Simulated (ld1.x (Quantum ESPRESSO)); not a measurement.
## nitrogen PAW: all-electron and pseudo phase curves

N, PAW, made with ld1.x (Quantum ESPRESSO) 7.5 (PBEsol, scalar-relativistic). Core [He], reference 2s2 2p1 (charge +2). Waves: 2s (bound): rcut 0.70, rcutus 0.80 bohr; 2s channel at -1.85 Ry: rcut 0.70, rcutus 0.80 bohr; 2p (bound): rcut 1.25, rcutus 1.50 bohr; 2p channel at -2.1 Ry: rcut 1.25, rcutus 1.50 bohr; 3d channel at 0.45 Ry: rcut 1.00, rcutus 1.20 bohr; 3d channel at 0.9 Ry: rcut 1.00, rcutus 1.20 bohr. Local part: all-electron potential smoothed inside 1.50 bohr (lloc = -2). Core correction: a·sin(br)/r model core, default radius (ld1.x builds one for every PAW set, though the input has nlcc=.false.). Augmentation charge: BESSEL, radius 0.65 bohr.

The phase is arctan(r·u′/u) with u = r·R(r), unwrapped; energies in Ry, scanned from -6 to 5 Ry. A pole is an energy at which the radial function vanishes at the test radius. The pseudo phase is shifted by a multiple of π to meet the all-electron one at the reference energy, and phase errors are pseudo minus all-electron; the curves can meet again beyond the range given. Levels narrower than the energy grid can be missing from the lists of poles.

Task: For each channel, where are the poles, and over which energies does the pseudopotential scatter like the atom?

Result:

```tsv
channel	radius (bohr)	reference energy (Ry)	poles, all-electron	poles, pseudo	unbroken range about the reference energy with phases within 0.05 rad	phase error 1 Ry above the reference energy (rad)
s	1.65	-3.60	-2.10	-2.10	the whole range	+0.000
p	1.65	-2.75	-1.55	-1.55	below 2.4	-0.000
d	1.65	0.45	none	none	the whole range	-0.000
```

Phases in the s channel:

```csv
E (Ry),all-electron,pseudo
-6.00,1.105,1.105
-5.74,1.060,1.060
-5.48,0.999,0.999
-5.22,0.914,0.914
-4.96,0.789,0.789
-4.70,0.595,0.595
-4.44,0.281,0.281
-4.18,-0.174,-0.174
-3.92,-0.644,-0.644
-3.66,-0.979,-0.979
-3.40,-1.189,-1.189
-3.14,-1.322,-1.322
-2.88,-1.414,-1.413
-2.62,-1.480,-1.480
-2.36,-1.530,-1.530
-2.10,-1.571,-1.571
-1.84,-1.605,-1.605
-1.58,-1.634,-1.634
-1.32,-1.659,-1.659
-1.06,-1.683,-1.683
-0.80,-1.705,-1.705
-0.54,-1.726,-1.726
-0.28,-1.747,-1.747
-0.02,-1.768,-1.768
0.24,-1.789,-1.789
0.50,-1.811,-1.811
0.76,-1.834,-1.834
1.02,-1.859,-1.859
1.28,-1.887,-1.887
1.54,-1.917,-1.917
1.80,-1.952,-1.952
2.06,-1.991,-1.991
2.32,-2.038,-2.037
2.58,-2.094,-2.093
2.84,-2.161,-2.160
3.10,-2.245,-2.243
3.36,-2.351,-2.348
3.62,-2.487,-2.482
3.88,-2.660,-2.652
4.14,-2.874,-2.863
4.40,-3.121,-3.107
4.66,-3.376,-3.360
4.92,-3.610,-3.594
```

Time and hardware: the run behind this needed 2.8 s of wall time on one thread (processor not recorded).
